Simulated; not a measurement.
## Nudged elastic band run: H6NSn

Input file:

```yaml
crystal:
  periodic: [false, false, false]
  atoms:
    - { symbol: Sn, position_ang: [-0.032727, 0.024941, -0.406988] }
    - { symbol: H, position_ang: [-0.058382, 0.062014, 1.304667] }
    - { symbol: H, position_ang: [1.588503, 0.017505, -0.943337] }
    - { symbol: H, position_ang: [-0.834845, 1.407592, -1.00842] }
    - { symbol: H, position_ang: [-0.828357, -1.386088, -0.947996] }
    - { symbol: "N", position_ang: [0.137731, -0.100561, 4.861166] }
    - { symbol: H, position_ang: [-0.420101, -0.682184, 4.242498] }
    - { symbol: H, position_ang: [0.44998, 0.656781, 4.26021] }
magnetization:
  spin_polarized: true
  initial_magnetization: 1
basis:
  gaussian: { orbitals: def2-SVP }
hamiltonian:
  xc: hf
neb:
  order_check: false
  images: 7
  f_tol: 0.05
  max_iterations: 60
  final_atoms:
    - { symbol: Sn, position_ang: [-0.19466385, 0.38978793, -0.20644257] }
    - { symbol: H, position_ang: [-0.75056252, 0.42191354, 3.57878732] }
    - { symbol: H, position_ang: [1.48643614, 0.32017461, 0.12586216] }
    - { symbol: H, position_ang: [-0.37417148, 0.76380266, -1.88772219] }
    - { symbol: H, position_ang: [-0.9141299, -1.14442269, 0.05655212] }
    - { symbol: "N", position_ang: [-0.02524451, -0.03011552, 3.04873129] }
    - { symbol: H, position_ang: [-0.08282721, -1.01598262, 3.2398282] }
    - { symbol: H, position_ang: [0.85696533, 0.29484209, 3.40620366] }
  initial_path:
    images:
      - { positions_ang: [[-0.032727, 0.024941, -0.406988], [-0.058382, 0.062014, 1.304667], [1.588503, 0.017505, -0.943337], [-0.834845, 1.407592, -1.00842], [-0.828357, -1.386088, -0.947996], [0.137731, -0.100561, 4.861166], [-0.420101, -0.682184, 4.242498], [0.44998, 0.656781, 4.26021]] }
      - { positions_ang: [[-0.02831784, 0.02096316, -0.30521318], [-0.0422729, 0.04560475, 1.47598993], [1.59624208, 0.01684156, -0.8566691], [-0.83674717, 1.41354799, -0.89668923], [-0.83100428, -1.39159706, -0.85589442], [0.10842453, -0.07848825, 4.48333811], [-0.43229594, -0.70883044, 4.151913], [0.46777351, 0.68195828, 4.1650249]] }
      - { positions_ang: [[-0.02390868, 0.01698532, -0.20343836], [-0.02616379, 0.02919551, 1.64731285], [1.60398117, 0.01617812, -0.7700012], [-0.83864935, 1.41950397, -0.78495847], [-0.83365155, -1.39710612, -0.76379285], [0.07911806, -0.0564155, 4.10551022], [-0.44449088, -0.73547687, 4.061328], [0.48556702, 0.70713557, 4.0698398]] }
      - { positions_ang: [[-0.01949952, 0.01300749, -0.10166355], [-0.01005469, 0.01278626, 1.81863578], [1.61172025, 0.01551468, -0.6833333], [-0.84055152, 1.42545996, -0.6732277], [-0.83629883, -1.40261518, -0.67169127], [0.04981159, -0.03434276, 3.72768233], [-0.45668582, -0.76212331, 3.97074301], [0.50336053, 0.73231285, 3.9746547]] }
      - { positions_ang: [[-0.01509036, 0.00902965, 0.00011127], [0.00605442, -0.00362298, 1.98995871], [1.61945933, 0.01485124, -0.5966654], [-0.84245369, 1.43141595, -0.56149694], [-0.83894611, -1.40812424, -0.57958969], [0.02050512, -0.01227001, 3.34985444], [-0.46888076, -0.78876974, 3.88015801], [0.52115404, 0.75749014, 3.87946961]] }
      - { positions_ang: [[-0.05998374, 0.10421922, -0.05152719], [-0.18309982, 0.10276115, 2.38716586], [1.58620354, 0.09118209, -0.41603351], [-0.72538314, 1.26451263, -0.89305325], [-0.85774205, -1.34219886, -0.42055424], [0.00906771, -0.01673138, 3.27457365], [-0.37236737, -0.84557296, 3.72007556], [0.60510686, 0.64182813, 3.76115312]] }
      - { positions_ang: [[-0.10487711, 0.19940879, -0.10316565], [-0.37225405, 0.20914528, 2.78437301], [1.55294774, 0.16751293, -0.23540162], [-0.60831259, 1.0976093, -1.22460956], [-0.876538, -1.27627347, -0.26151879], [-0.00236969, -0.02119276, 3.19929286], [-0.27585398, -0.90237618, 3.55999311], [0.68905969, 0.52616611, 3.64283664]] }
      - { positions_ang: [[-0.14977048, 0.29459836, -0.15480411], [-0.56140828, 0.31552941, 3.18158017], [1.51969194, 0.24384377, -0.05476973], [-0.49124204, 0.93070598, -1.55616588], [-0.89533395, -1.21034808, -0.10248333], [-0.0138071, -0.02565414, 3.12401208], [-0.1793406, -0.9591794, 3.39991065], [0.77301251, 0.4105041, 3.52452015]] }
      - { positions_ang: [[-0.19466385, 0.38978793, -0.20644257], [-0.75056252, 0.42191354, 3.57878732], [1.48643614, 0.32017461, 0.12586216], [-0.37417148, 0.76380266, -1.88772219], [-0.9141299, -1.14442269, 0.05655212], [-0.02524451, -0.03011552, 3.04873129], [-0.08282721, -1.01598262, 3.2398282], [0.85696533, 0.29484209, 3.40620366]] }
```

Run as:

```bash
$ dft run input.yaml --threads 1 --pin off --max-ram 2048MiB --backend cpu --events-out ev --progress --plain --runs-dir out
```

Output, in part (warnings, iteration lines, the closing report on the highest movable image, with atoms numbered from 0):

```
NEB end point (image 0): max|allowed force component| = 1.602e-3 eV/Å (the criterion of neb.relax_end_points is 1.000e-2)
NEB end point (image 8): max|allowed force component| = 1.505e-2 eV/Å (the criterion of neb.relax_end_points is 1.000e-2)
NEB iter   1: max|band force component| = 5.863e1 eV/Å  barrier→ = 10.5838 eV  barrier← = 11.7201 eV  Δτ_max = 0.2000 Å  (759 SCF iters)
NEB iter   2: max|band force component| = 1.485e1 eV/Å  barrier→ = 1.8049 eV  barrier← = 2.9412 eV  Δτ_max = 0.2000 Å  (289 SCF iters)
NEB iter   3: max|band force component| = 1.060e1 eV/Å  barrier→ = 1.5273 eV  barrier← = 2.6635 eV  Δτ_max = 0.2000 Å  (262 SCF iters)
NEB iter   4: max|band force component| = 4.792e0 eV/Å  barrier→ = 0.8132 eV  barrier← = 1.9495 eV  Δτ_max = 0.1996 Å  (274 SCF iters)
NEB iter   5: max|band force component| = 2.382e0 eV/Å  barrier→ = 0.5450 eV  barrier← = 1.6813 eV  Δτ_max = 0.2000 Å  (245 SCF iters)
NEB iter   6: max|band force component| = 3.072e0 eV/Å  barrier→ = 0.6606 eV  barrier← = 1.7968 eV  Δτ_max = 0.1008 Å  (248 SCF iters)
NEB iter   7: max|band force component| = 1.140e0 eV/Å  barrier→ = 0.5111 eV  barrier← = 1.6474 eV  Δτ_max = 0.1999 Å  (233 SCF iters)
NEB iter   8: max|band force component| = 1.442e0 eV/Å  barrier→ = 0.6619 eV  barrier← = 1.7981 eV  Δτ_max = 0.1981 Å  (244 SCF iters)
NEB iter   9: max|band force component| = 1.048e0 eV/Å  barrier→ = 0.2624 eV  barrier← = 1.3987 eV  Δτ_max = 0.2000 Å  (218 SCF iters)
NEB iter  10: max|band force component| = 7.877e0 eV/Å  barrier→ = 1.5370 eV  barrier← = 2.6733 eV  Δτ_max = 0.1031 Å  (223 SCF iters)
NEB iter  11: max|band force component| = 2.815e0 eV/Å  barrier→ = 0.6461 eV  barrier← = 1.7824 eV  Δτ_max = 0.2000 Å  (223 SCF iters)
NEB iter  12: max|band force component| = 2.030e0 eV/Å  barrier→ = 0.5458 eV  barrier← = 1.6820 eV  Δτ_max = 0.2000 Å  (230 SCF iters)
NEB iter  13: max|band force component| = 1.103e0 eV/Å  barrier→ = 0.4856 eV  barrier← = 1.6219 eV  Δτ_max = 0.1956 Å  (242 SCF iters)
NEB iter  14: max|band force component| = 3.088e0 eV/Å  barrier→ = 0.4721 eV  barrier← = 1.6084 eV  Δτ_max = 0.0998 Å  (238 SCF iters)
NEB iter  15: max|band force component| = 2.199e0 eV/Å  barrier→ = 0.2930 eV  barrier← = 1.4292 eV  Δτ_max = 0.1946 Å  (227 SCF iters)
NEB iter  16: max|band force component| = 2.236e0 eV/Å  barrier→ = 0.2898 eV  barrier← = 1.4261 eV  Δτ_max = 0.1977 Å  (238 SCF iters)
NEB iter  17: max|band force component| = 2.134e0 eV/Å  barrier→ = 0.3864 eV  barrier← = 1.5227 eV  Δτ_max = 0.2000 Å  (230 SCF iters)
NEB iter  18: max|band force component| = 3.261e0 eV/Å  barrier→ = 0.8157 eV  barrier← = 1.9520 eV  Δτ_max = 0.1009 Å  (236 SCF iters)
NEB iter  19: max|band force component| = 1.280e0 eV/Å  barrier→ = 1.1318 eV  barrier← = 2.2680 eV  Δτ_max = 0.1903 Å  (233 SCF iters)
NEB iter  20: max|band force component| = 6.359e-1 eV/Å  barrier→ = 1.1168 eV  barrier← = 2.2531 eV  Δτ_max = 0.2000 Å  (234 SCF iters)
NEB iter  21: max|band force component| = 2.515e0 eV/Å  barrier→ = 1.1734 eV  barrier← = 2.3097 eV  Δτ_max = 0.1038 Å  (242 SCF iters)
NEB iter  22: max|band force component| = 2.113e0 eV/Å  barrier→ = 0.8354 eV  barrier← = 1.9717 eV  Δτ_max = 0.0999 Å  (216 SCF iters)
NEB iter  23: max|band force component| = 5.007e-1 eV/Å  barrier→ = 0.7400 eV  barrier← = 1.8763 eV  Δτ_max = 0.1969 Å  (218 SCF iters)
NEB iter  24: max|band force component| = 5.991e-1 eV/Å  barrier→ = 0.6935 eV  barrier← = 1.8298 eV  Δτ_max = 0.1004 Å  (236 SCF iters)
NEB iter  25: max|band force component| = 1.738e0 eV/Å  barrier→ = 0.6638 eV  barrier← = 1.8000 eV  Δτ_max = 0.0505 Å  (210 SCF iters)
NEB iter  26: max|band force component| = 7.743e-1 eV/Å  barrier→ = 0.5767 eV  barrier← = 1.7130 eV  Δτ_max = 0.1012 Å  (200 SCF iters)
NEB iter  27: max|band force component| = 7.686e-1 eV/Å  barrier→ = 0.5344 eV  barrier← = 1.6707 eV  CI = image 3  Δτ_max = 0.2000 Å  (217 SCF iters)
NEB iter  28: max|band force component| = 8.890e-1 eV/Å  barrier→ = 0.7005 eV  barrier← = 1.8368 eV  CI = image 3  Δτ_max = 0.2000 Å  (222 SCF iters)
NEB iter  29: max|band force component| = 2.986e0 eV/Å  barrier→ = 0.6164 eV  barrier← = 1.7527 eV  CI = image 3  Δτ_max = 0.0969 Å  (225 SCF iters)
NEB iter  30: max|band force component| = 1.130e0 eV/Å  barrier→ = 0.7439 eV  barrier← = 1.8801 eV  CI = image 3  Δτ_max = 0.1300 Å  (213 SCF iters)
NEB iter  31: max|band force component| = 1.298e0 eV/Å  barrier→ = 0.7236 eV  barrier← = 1.8598 eV  CI = image 3  Δτ_max = 0.0650 Å  (210 SCF iters)
NEB iter  32: max|band force component| = 2.587e-1 eV/Å  barrier→ = 0.7142 eV  barrier← = 1.8505 eV  CI = image 3  Δτ_max = 0.0189 Å  (204 SCF iters)
NEB iter  33: max|band force component| = 2.554e-1 eV/Å  barrier→ = 0.7103 eV  barrier← = 1.8466 eV  CI = image 3  Δτ_max = 0.0799 Å  (202 SCF iters)
NEB iter  34: max|band force component| = 1.199e-1 eV/Å  barrier→ = 0.7045 eV  barrier← = 1.8408 eV  CI = image 3  Δτ_max = 0.0560 Å  (199 SCF iters)
NEB iter  35: max|band force component| = 3.777e-2 eV/Å  barrier→ = 0.7035 eV  barrier← = 1.8398 eV  CI = image 3  Δτ_max = 0.0000 Å  (502 SCF iters)
Total energy: -7377.69411556 eV, -271.1252579663 hartree
Atom 0 at    -0.114693     0.055658     0.145670 Å, force     0.007221     0.003902    -0.023675 eV/Å
Atom 1 at    -0.294339     0.132638     2.009055 Å, force    -0.003669    -0.006834     0.016603 eV/Å
Atom 2 at     1.549463    -0.025244    -0.271605 Å, force    -0.031893    -0.000666    -0.003599 eV/Å
Atom 3 at    -0.801562     1.448818    -0.578278 Å, force     0.010600    -0.027429     0.008141 eV/Å
Atom 4 at    -0.899892    -1.344505    -0.458520 Å, force     0.016110     0.025707     0.003965 eV/Å
Atom 5 at    -0.188822     0.073693     3.449747 Å, force    -0.014368     0.017729    -0.020671 eV/Å
Atom 6 at     0.057896    -0.907012     3.528496 Å, force     0.011824     0.003823     0.005752 eV/Å
Atom 7 at     0.693751     0.565955     3.537235 Å, force     0.004175    -0.016232     0.013483 eV/Å
Dipole moment:     0.310057    -0.132604     0.094573 e Å
```

The forces met the threshold. Neighbouring images differ by up to 1.5 eV, so the band resolves the path poorly. A vibrational analysis at the climbing image gives one clearly imaginary mode, 1956i cm⁻¹: a first-order saddle point.

Final band (atoms are numbered from 1 in the order of the input):

```
image  path coordinate (Å)  energy (eV)  Sn1–H2 (Å)  H2–N6 (Å)
    0                 0.00         0.00        1.71       3.57
    1                 0.93         0.01        1.71       3.34
    2                 1.85         0.07        1.70       2.50
    3                 2.78         0.70        1.87       1.45
    4                 3.63        -0.84        2.80       1.01
    5                 4.47        -0.99        3.33       1.00
    6                 5.31        -0.99        3.67       1.00
    7                 6.16        -1.10        3.89       1.01
    8                 7.00        -1.14        3.83       1.01
```

Time of the run: 4.5 min on 1 thread of Arm Neoverse V2, with other jobs on the host, peak memory 0.16 GiB.
